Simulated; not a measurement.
Series CuX(CO): vertical IE (eV) at several levels, gas phase, relaxed structures. Core potentials for I in the def2 sets, no spin–orbit coupling. Names give formal oxidation states. The structures are stationary points that may keep the symmetry of their start. Remarks come from the PBE and PBE0 runs and from stability tests at other levels; not every state was tested. HOMO above LUMO (over both spins in singlets and doublets, within one spin in higher multiplets; at PBE or PBE0), or a gap under 0.15 eV within one spin, warns that the state may not be the lowest or that an electron is smeared out.

```tsv
species	state	geometry	PBE-D4/def2-TZVP	r2SCAN-D4/def2-TZVP	remarks
Cu(CO)Br (CuCBrO)	singlet to doublet	PBE0-D4/def2-SVP	9.69	9.77	gap within one spin near zero at PBE or PBE0 (+1 doublet)
Cu(CO)Cl (CuCClO)	singlet to doublet	r2SCAN-D4/def2-TZVP	10.20	10.26	gap within one spin near zero at PBE or PBE0 (+1 doublet)
Cu(CO)F (CuCOF)	singlet to doublet	B3LYP-D4/def2-TZVP	10.82	10.72	–
Cu(CO)I (CuCIO)	singlet to doublet	PBE0-D4/def2-SVP	9.06	9.11	gap within one spin near zero at PBE or PBE0 (+1 doublet)
Cu(CO)H (CHCuO)	singlet to doublet	PBE0-D4/def2-TZVP	9.47	9.39	–
Cu(CO)(SH) (CHCuOS)	singlet to doublet	r2SCAN-D4/def2-SVP	8.74	8.71	–
Cu(CO)(OH) (CHCuO2)	singlet to doublet	PBE0-D4/def2-TZVP	9.51	9.42	–
Cu(CO)(CN) (CuC2NO)	singlet to doublet	PBE0-D4/def2-SVP	10.43	10.48	–
Cu(CO)(NH2) (CH2CuNO)	singlet to doublet	B3LYP-D4/def2-SVP	8.13	7.96	–
Cu(CO)(SiH3) (CH3CuOSi)	singlet to doublet	B3LYP-D4/def2-SVP	8.80	8.74	–
Cu(CO)Me (C2H3CuO)	singlet to doublet	PBE-D4/def2-SVP	8.90	8.78	–
Cu(CO)(OMe) (C2H3CuO2)	singlet to doublet	PBE-D4/def2-SVP	8.66	8.61	–
Cu(CO)(SMe) (C2H3CuOS)	singlet to doublet	r2SCAN-D4/def2-SVP	8.05	8.02	–
Cu(CO)(vinyl) (C3H3CuO)	singlet to doublet	r2SCAN-D4/def2-SVP	8.77	8.72	–
```

(1) Estimate the column for PBE0-D4/def2-TZVP.

(1) Cu(CO)Br (CuCBrO) 9.69; Cu(CO)Cl (CuCClO) 10.22; Cu(CO)F (CuCOF) 10.60; Cu(CO)I (CuCIO) 9.02; Cu(CO)H (CHCuO) 9.24; Cu(CO)(SH) (CHCuOS) 8.61; Cu(CO)(OH) (CHCuO2) 9.33; Cu(CO)(CN) (CuC2NO) 10.66; Cu(CO)(NH2) (CH2CuNO) 7.85; Cu(CO)(SiH3) (CH3CuOSi) 8.64; Cu(CO)Me (C2H3CuO) 8.69; Cu(CO)(OMe) (C2H3CuO2) 8.53; Cu(CO)(SMe) (C2H3CuOS) 7.93; Cu(CO)(vinyl) (C3H3CuO) 8.71.

Over the 14 species that have every level, the mean is 9.23 at PBE-D4/def2-TZVP, 9.19 at r2SCAN-D4/def2-TZVP, 9.12 at PBE0-D4/def2-TZVP.

Time and hardware: 137 timed runs behind this (inputs of 4 to 8 atoms) needed 0.6 to 68 s of wall time each (median 5.5 s), on 4 threads of various AMD EPYC, Arm Neoverse and Intel Xeon processors. For example: PBE-D4/def2-TZVP single point (41 runs, 4 to 8 atoms), 0.6 to 21 s each; r2SCAN-D4/def2-TZVP single point (41 runs, 4 to 8 atoms), 1.4 to 68 s each; PBE0-D4/def2-SVP relaxation (3 runs, 4 to 5 atoms), 5 to 9 s each; r2SCAN-D4/def2-TZVP relaxation (4 atoms), 8 s; r2SCAN-D4/def2-SVP relaxation (3 runs, 5 to 8 atoms), 4.3 to 19 s each; B3LYP-D4/def2-SVP relaxation (2 runs, 6 to 7 atoms), 12 to 17 s each. The times give a sense of scale, and aren't a controlled comparison. The hosts were shared, so the times are rough. The program was a development build.
